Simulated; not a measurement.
The platinum ion Pt4+, configuration [Xe] 4f14 5d5 6s1 (not the ground configuration).

All-electron calculation, non-relativistic Kohn-Sham, PBE, spin-polarised, spherical densities, point nucleus; open shells are filled with parallel spins first (spin-orbit coupling, left out, can overturn this in heavy ions); relativity is left out, which matters for an element this heavy. Program: a radial shooting solver on a logarithmic mesh with Libxc functionals.

Energy parts (eV):
part                       energy
total                  -471586.92
kinetic                 471474.66
electron-nucleus      -1119119.34
Hartree                 185116.96
exchange-correlation     -9059.20

Orbitals (lengths in bohr, moments of r in powers of bohr):
\begin{tabular}{lrrrr}
orbital & occ. & eigenvalue (eV) & <1/r> & <r^2> \\ \hline
1s up & 1 & -71213.46 & 77.45 & 0.0005035 \\
1s down & 1 & -71213.44 & 77.45 & 0.0005035 \\
2s up & 1 & -11897.08 & 18.22 & 0.007843 \\
2s down & 1 & -11896.57 & 18.22 & 0.007843 \\
2p up & 3 & -11433.50 & 18.25 & 0.005789 \\
2p down & 3 & -11433.11 & 18.25 & 0.005788 \\
3s up & 1 & -2814.288 & 7.047 & 0.04868 \\
3s down & 1 & -2814.084 & 7.047 & 0.04867 \\
3p up & 3 & -2596.521 & 7.001 & 0.04486 \\
3p down & 3 & -2596.312 & 7.001 & 0.04485 \\
3d up & 5 & -2190.443 & 6.931 & 0.03462 \\
3d down & 5 & -2190.103 & 6.931 & 0.03462 \\
4s up & 1 & -632.4480 & 3.072 & 0.2346 \\
4s down & 1 & -632.0499 & 3.072 & 0.2345 \\
4p up & 3 & -539.0813 & 2.983 & 0.2412 \\
4p down & 3 & -538.6546 & 2.983 & 0.2411 \\
4d up & 5 & -367.7513 & 2.797 & 0.2557 \\
4d down & 5 & -367.2319 & 2.798 & 0.2553 \\
4f up & 7 & -139.2232 & 2.437 & 0.3063 \\
4f down & 7 & -138.5042 & 2.443 & 0.3026 \\
5s up & 1 & -136.5930 & 1.274 & 1.205 \\
5s down & 1 & -132.7341 & 1.286 & 1.191 \\
5p up & 3 & -106.8988 & 1.171 & 1.408 \\
5p down & 3 & -102.7277 & 1.182 & 1.393 \\
5d up & 5 & -59.4904 & 0.9318 & 2.182 \\
5d down & 0 & -54.9203 & 0.9345 & 2.196 \\
6s up & 1 & -42.2703 & 0.5496 & 6.045 \\
6s down & 0 & -38.8562 & 0.5408 & 6.174 \\
\end{tabular}

The highest occupied level is 6s up at -42.270 eV. The configuration is held as typed, so some empty levels lie below it. The electron density at the nucleus is 3.404e+05 e/bohr^3.

The run behind this took 0.33 s (wall time) on one thread (processor not recorded).
